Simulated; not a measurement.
Results of a calculation; reference values are marked as such.
Species: Br IV. Configuration: [Ar] 3d10 4s2 4p2. Code: a radial shooting solver on a logarithmic mesh with Libxc functionals. Model: scalar-relativistic Kohn-Sham, r2SCAN, spin-polarised, spherical densities, finite nucleus; open shells are filled with parallel spins first; meta-GGA in the generalised Kohn-Sham scheme; Fermi nuclear charge, rms radius 4.1629 fm.

Normalised radial functions P(r) = r R(r), r in bohr:

```
   r/bohr * 3p up, o 3p down (the largest magnitude, 1.42, reaches the edge; | marks zero, & curves that meet)
 0.003613                             &
 0.004705                             &
 0.006127                             &
 0.007978                             |&
  0.01031                             |&
  0.01342                             |&
  0.01747                             | &
  0.02275                             |  &
  0.02963                             |    &
  0.03858                             |      &
  0.05023                             |         &
  0.06489                             |           &
  0.08449                             |             &
     0.11                             |              &
   0.1433                             |          &
   0.1865                             |   &
   0.2429                      &      |
   0.3163           &                 |
   0.4086   &                         |
    0.532  &                          |
   0.6927        &                    |
    0.902                &            |
    1.175                       &     |
    1.529                           & |
    1.991                             &
    2.572                             &
     3.35                             &
    4.362                             &
     5.68                             &
```

3p up: eigenvalue -216.21 eV, 1 radial node at r = 0.207 bohr, <r> = 0.563 bohr, 90 % of the charge inside 0.858 bohr. 3p down: eigenvalue -215.95 eV, 1 radial node at r = 0.207 bohr, <r> = 0.563 bohr, 90 % of the charge inside 0.858 bohr.

The calculation behind this took 0.15 s of wall time on one thread of AMD EPYC 7R43. The host was shared with other jobs.
